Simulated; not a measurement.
Results at the PBE0-D4/def2-TZVP geometry: HOMO energy (B3LYP/def2-TZVPP) -7.29 eV; LUMO energy (PBE/def2-TZVPP) -1.19 eV; LUMO energy (ωB97M-V/def2-TZVPP) 1.38 eV.

Each molecule was computed in one conformer, which needn't be the lowest.

(1) Which molecule gave them?
A. `[CH3][Ge]([CH3])([Cl])[Cl]`
B. `N#[C][Ge]([C]#N)([C]#N)[C]#N`
C. `[SiH3][N]([SiH3])[GeH2][N]([SiH3])[SiH3]`
D. `[F][GeH]([Cl])[GeH3]`

Results:

(1) C. The others give `N#[C][Ge]([C]#N)([C]#N)[C]#N`: -11.09, -3.65, -0.63; `[CH3][Ge]([CH3])([Cl])[Cl]`: -8.23, -0.99, 1.99; `[F][GeH]([Cl])[GeH3]`: -8.20, -1.52, 1.23.

B3LYP here is the variant with VWN-RPA as its local correlation; programs differ in this.

Wall times of runs on species here: PBE0-D4/def2-TZVP vibrational analysis (3 runs), 93 s to 4.2 min each. They ran on 2 to 4 threads of AMD EPYC 7R13 or Arm Neoverse V1 (where recorded), plus one NVIDIA H100 GPU for one of the runs. Some shared hosts and GPUs; development build.
